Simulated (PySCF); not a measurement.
Here is a job for PySCF.
```python
from pyscf import gto, scf, dft

mol = gto.M(
    atom='''
Br   -0.89420503    1.58532861    0.04894498
C     0.00008981   -0.00042773    0.01522418
Br   -0.92646503   -1.56696295   -0.03942971
Br    1.82065466   -0.01829233   -0.01212513
''',
    basis='def2-svp',
    charge=1,
    spin=4,
    verbose=4,
)

mf = dft.UKS(mol)
mf.xc = 'm062x'
mf = mf.density_fit(auxbasis='def2-universal-jkfit')
mf.kernel()
```

Problem. Give the total energy at the level PySCF with DF-M062X/def2-SVP.

Solution. -7759.036877 Ha

Problem. Give the Mulliken (on the basis functions themselves) charges in atom order at the level DF-M062X/def2-SVP.

Solution. Br1 0.40, C2 -0.34, Br3 0.40, Br4 0.54

Problem. Predict the number of basis functions from DF-M062X/def2-SVP.

Solution. 110

The energy and charges belong to the quintet (spin=4) of CBr3+ at a fixed geometry. This is an excited spin state: the cation's ground state is a closed-shell singlet. Nor is the SCF solution shown to be the lowest quintet.
